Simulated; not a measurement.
Results of a calculation; reference values are marked as such.
The neptunium ion Np26+, 67 electrons, occupied as [Kr] 4d10 4f14 5s2 5p5.

Code: a radial shooting solver on a logarithmic mesh with Libxc functionals. Model: scalar-relativistic Kohn-Sham, LB94 model potential, spin-polarised, spherical densities, finite nucleus; open shells are filled with parallel spins first (spin-orbit coupling, left out, can overturn this in heavy ions); Fermi nuclear charge, rms radius 5.7436 fm.

Energy parts (eV):
| part | energy |
|---|---|
| kinetic | 917522.65 |
| electron-nucleus | -1921567.87 |
| Hartree | 241424.14 |
(The LB94 potential has no energy functional, so no total or exchange-correlation energy is given.)

Orbitals (lengths in bohr, moments of r in powers of bohr; r(max) is where P^2 peaks):
| orbital | occ. | eigenvalue (eV) | r(max) | <r^2> |
|---|---|---|---|---|
| 1s up | 1 | -120082.7 | 0.007964 | 0.0002533 |
| 1s down | 1 | -120082.6 | 0.007964 | 0.0002533 |
| 2s up | 1 | -23132.64 | 0.04746 | 0.003775 |
| 2s down | 1 | -23132.43 | 0.04746 | 0.003775 |
| 2p up | 3 | -19284.04 | 0.04066 | 0.003391 |
| 2p down | 3 | -19283.76 | 0.04066 | 0.003391 |
| 3s up | 1 | -6372.474 | 0.1344 | 0.02414 |
| 3s down | 1 | -6372.247 | 0.1344 | 0.02414 |
| 3p up | 3 | -5306.091 | 0.1373 | 0.02595 |
| 3p down | 3 | -5305.872 | 0.1373 | 0.02595 |
| 3d up | 5 | -4394.379 | 0.1122 | 0.02159 |
| 3d down | 5 | -4394.201 | 0.1122 | 0.02159 |
| 4s up | 1 | -2120.742 | 0.2986 | 0.1107 |
| 4s down | 1 | -2120.509 | 0.2986 | 0.1107 |
| 4p up | 3 | -1771.322 | 0.3193 | 0.1288 |
| 4p down | 3 | -1771.194 | 0.3194 | 0.1289 |
| 4d up | 5 | -1424.249 | 0.3217 | 0.1388 |
| 4d down | 5 | -1424.207 | 0.3218 | 0.1389 |
| 4f up | 7 | -1059.568 | 0.2767 | 0.1330 |
| 4f down | 7 | -1059.527 | 0.2767 | 0.1331 |
| 5s up | 1 | -944.1474 | 0.6013 | 0.4218 |
| 5s down | 1 | -943.9828 | 0.6008 | 0.4208 |
| 5p up | 3 | -821.2981 | 0.6576 | 0.5037 |
| 5p down | 2 | -820.7693 | 0.6568 | 0.5025 |

The highest occupied level is 5p down at -820.77 eV. The spin density at the nucleus is -24.05 e/bohr^3 (1s -9.83, 2s 10.43, 3s 5.50, 4s 9.41, 5s -39.57). Summed over all electrons, <r^2> = 8.052 bohr^2, which gives a Langevin (diamagnetic) susceptibility term of -6.38 x 10^-6 cm^3/mol. The density falls to 0.001 e/bohr^3 at r = 1.51 bohr. The electron density at the nucleus is 7.478e+06 e/bohr^3 (large components only).

Time and hardware: the calculation behind this needed 0.51 s (wall time) on one thread (processor not recorded).
